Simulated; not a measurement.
Values are calculated unless marked as measured or tabulated.
Valence configurations of Ra (all share [Rn]). Level of theory: scalar-relativistic Kohn-Sham, BLYP, spin-unpolarised, spherical densities, point nucleus (a radial shooting solver on a logarithmic mesh with Libxc functionals). Energies are relative to 7s2; eigenvalues in eV.

| valence | E (eV) | e(5f) | e(6d) | e(7p) | e(7s) |
|---|---|---|---|---|---|
| 7s2 | 0.000 | - | - | - | -3.136 |
| 6d0.5 7s1.5 | 0.998 | - | -1.061 | - | -3.070 |
| 7s1 7p1 | 2.382 | - | - | -1.428 | -3.932 |
| 5f1.5 6d0.5 | 7.957 | -0.303 | -3.886 | - | - |
| 6d1 7s1 | 2.005 | - | -1.005 | - | -3.030 |
| 7p2 | 4.993 | - | - | -1.876 | - |

NIST lists [Rn] 7s2 as the ground configuration; this level of theory agrees among the configurations tried. The energies are those of spherical spin-averaged densities, not of single terms. No valid solution was reached for [Rn] 5f0.5 7s1.5; [Rn] 5f1 7s1; [Rn] 5f0.5 6d0.5 7s1; [Rn] 5f0.5 6d1 7s0.5.

Run times: 10 timed runs behind this (4 unconverged or failed) lasted 0.14 to 2.1 s of wall time each (median 0.24 s), on one thread (processor not recorded).
